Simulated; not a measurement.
C2H9BOSi can be A, `B[SiH2]OCC`, or B, `B[SiH](C)CO`.

Computed with an electronic-structure code on PBE0-D4/def2-TZVP structures; ΔE is electronic, products minus reactants. CBS: MP2 limit from def2 TZ/QZ plus the TZ coupled-cluster correction, frozen cores. Functionals use def2-TZVPP. B3LYP here is the variant with VWN-RPA as its local correlation; programs differ in this. One conformer a species, not always the lowest.

A:

```xyz
14

B    -2.023   -1.220   -1.219
Si   -0.937   -1.341    0.463
O     0.491   -0.514    0.460
C     0.546    0.887    0.281
C     1.987    1.322    0.182
H    -1.779   -0.485   -2.131
H    -2.997   -1.910   -1.326
H    -0.575   -2.753    0.756
H    -1.823   -0.843    1.567
H     0.055    1.388    1.127
H     0.001    1.174   -0.629
H     2.531    1.049    1.088
H     2.049    2.405    0.051
H     2.474    0.841   -0.669
```

B:

Z-matrix (Å, degrees):
```
Si
C 1 1.882
C 1 1.898 2 109.3
B 1 2.014 2 108.3 3 -120.0
H 1 1.497 2 109.7 3 120.0
H 2 1.093 1 109.9 3 -64.6
H 2 1.092 1 111.8 3 175.1
H 2 1.092 1 110.2 3 54.3
O 3 1.426 1 110.8 2 -66.4
H 3 1.094 1 110.2 2 50.7
H 3 1.099 1 111.8 2 168.6
H 4 1.201 1 123.2 2 105.5
H 4 1.197 1 121.1 2 -72.5
H 9 0.961 3 107.9 1 -58.7
```

**Question.** Which is lower in electronic energy at CCSD(T)/CBS, and by how much? (Estimate.)

**Answer.** Computed: A, by 18.3 kcal/mol.

**Question.** Give E(B) − E(A) in kcal/mol with PBE-D4, B3LYP, B2PLYP, HF/def2-TZVPP, CCSD/def2-TZVPP, r2SCAN-D4, ωB97M-V. (Best estimate.)

**Answer.** The program gave: PBE-D4 14.9, B3LYP 19.6, B2PLYP 19.6, HF/def2-TZVPP 24.8, CCSD/def2-TZVPP 19.5, r2SCAN-D4 17.5, ωB97M-V 17.7. None reverses the order clearly.

**Question.** Does the order hold for the free energy at 298.15 K (harmonic terms from PBE0-D4)? (Best estimate.)

**Answer.** The calculation gave: Yes: G(B) − G(A) = +18.4 kcal/mol, for one conformer each. Modes under 60 cm⁻¹, often nearly free rotors, make the harmonic entropy too high.

Largest T1 diagnostic: 0.011.

From PBE to PBE0 (25 % exact exchange), in def2-TZVPP and without D4, E(B) − E(A) moves by +1.3 kcal/mol. In def2-TZVPP, CCSD(T) changes the Hartree–Fock value by −6.1 kcal/mol (the triples alone add −0.8 kcal/mol) and MP2 changes it by −6.1 kcal/mol.

Wall times of runs on species here (14 atoms): PBE-D4/def2-TZVPP single point (2 runs), 2.2 to 3.4 s each; PBE0-D4/def2-TZVPP single point (2 runs), 2.5 to 3.7 s each; B97M-V/def2-TZVPP single point (2 runs), 6.5 to 12 s each; wB97M-V/def2-TZVPP single point (2 runs), 9 to 15 s each; PBE0-D4/def2-TZVP vibrational analysis (2 runs), 2.5 to 3.8 min each; CCSD(T)/def2-TZVPP single point (2 runs), 2.8 to 5.1 min each. They ran on 4 threads of AMD EPYC 9B14 (where recorded). Some hosts were shared, and the program was a development build.
